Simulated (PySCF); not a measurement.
## Finite-field polarisability of Al⁻ (aluminium, charge -1)

[Ne] 3s2 3p2, high-spin 3P determinant. All numbers are calculated (PySCF 2.14, the spin-free X2C one-electron Hamiltonian (Gaussian nucleus), in aug-cc-pVQZ-DK (7s6p4d3f2g, 84 functions)). Frozen: [Ne]. Energy changes in a uniform field (μhartree):

| axis | F (au) | HF | MP2 | CCSD | CCSD(T) |
| --- | --- | --- | --- | --- | --- |
| x | 0.0011 | -109.728 | -98.907 | -107.752 | -109.126 |
| x | 0.0022 | -439.365 | -396.360 | -431.526 | -437.017 |
| y | 0.00067 | -99.592 | -87.212 | -93.668 | -94.057 |
| y | 0.00134 | -402.440 | -348.170 | -376.265 | -377.493 |

By symmetry the remaining axis equals y.

Question: Derive α along x at CCSD(T) from the two fields.

Answer: With ΔE = −αF²/2 − γF⁴/24, α = −(16 ΔE(F) − ΔE(2F))/(6F²) = 180.3 bohr³.

Question: And the mean polarisability at each level?

Answer: The components xx, yy, zz at CCSD(T) are 180.3, 418.6, 418.6, the third axis being equal by symmetry to one of the two computed. Means: HF 355.2, MP2 313.7, CCSD 337.2, CCSD(T) 339.2 bohr³.

The polarisability of an anion needs two sets of diffuse s and p functions; this basis lacks them, so these values show the method and not the converged property.
